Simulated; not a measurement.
All-electron atom: Th19+ in [Xe] 4f14 5d3.

All-electron calculation, scalar-relativistic Kohn-Sham, exchange-only LDA, spin-polarised, spherical densities, point nucleus; open shells are filled with parallel spins first (spin-orbit coupling, left out, can overturn this in heavy ions). Program: a radial shooting solver on a logarithmic mesh with Libxc functionals.

Energy parts (eV):
| part | energy |
|---|---|
| total | -715713.28 |
| kinetic | 835761.34 |
| electron-nucleus | -1778870.73 |
| Hartree | 238736.40 |
| exchange | -11340.29 |

Orbitals (lengths in bohr, moments of r in powers of bohr; r(max) is where P^2 peaks):
| orbital | occ. | eigenvalue (eV) | <1/r> | <r^4> | r(max) |
|---|---|---|---|---|---|
| 1s up | 1 | -110379.9 | 118.2 | 2.197e-07 | 0.008444 |
| 1s down | 1 | -110379.9 | 118.2 | 2.197e-07 | 0.008444 |
| 2s up | 1 | -20793.19 | 27.83 | 0.00003042 | 0.04994 |
| 2s down | 1 | -20792.46 | 27.83 | 0.00003042 | 0.04994 |
| 2p up | 3 | -17464.03 | 23.48 | 0.00002715 | 0.04244 |
| 2p down | 3 | -17463.39 | 23.48 | 0.00002715 | 0.04244 |
| 3s up | 1 | -5501.959 | 10.28 | 0.001075 | 0.1412 |
| 3s down | 1 | -5501.548 | 10.28 | 0.001075 | 0.1412 |
| 3p up | 3 | -4572.829 | 9.046 | 0.001263 | 0.1434 |
| 3p down | 3 | -4572.397 | 9.046 | 0.001263 | 0.1434 |
| 3d up | 5 | -3741.682 | 8.418 | 0.0009711 | 0.1170 |
| 3d down | 5 | -3741.092 | 8.418 | 0.0009711 | 0.1170 |
| 4s up | 1 | -1667.305 | 4.487 | 0.02184 | 0.3145 |
| 4s down | 1 | -1666.545 | 4.487 | 0.02183 | 0.3145 |
| 4p up | 3 | -1362.599 | 3.967 | 0.02995 | 0.3351 |
| 4p down | 3 | -1361.817 | 3.968 | 0.02989 | 0.3351 |
| 4d up | 5 | -1047.775 | 3.590 | 0.03748 | 0.3381 |
| 4d down | 5 | -1046.855 | 3.592 | 0.03733 | 0.3381 |
| 4f up | 7 | -710.7337 | 3.254 | 0.04298 | 0.2941 |
| 4f down | 7 | -709.7320 | 3.257 | 0.04254 | 0.2940 |
| 5s up | 1 | -645.6561 | 2.081 | 0.3497 | 0.6486 |
| 5s down | 1 | -641.7240 | 2.089 | 0.3468 | 0.6471 |
| 5p up | 3 | -545.6994 | 1.843 | 0.5169 | 0.7122 |
| 5p down | 3 | -541.2323 | 1.849 | 0.5139 | 0.7105 |
| 5d up | 3 | -434.8361 | 1.615 | 0.8117 | 0.7855 |
| 5d down | 0 | -430.0653 | 1.618 | 0.8114 | 0.7837 |

The highest occupied level is 5d up at -434.84 eV. Spin moment in Bohr magnetons: 3. For comparison, the ionisation energy in NIST's Atomic Spectra Database is 451 eV (theoretical). In exact Kohn-Sham theory the highest level is minus the ionisation energy, but local and semilocal functionals leave it too shallow, through self-interaction and a potential that decays too fast; potentials with the right tail come closer. The density falls to 0.001 e/bohr^3 at r = 1.81 bohr.

The calculation behind this took 0.3 s of wall time on one thread (processor not recorded).
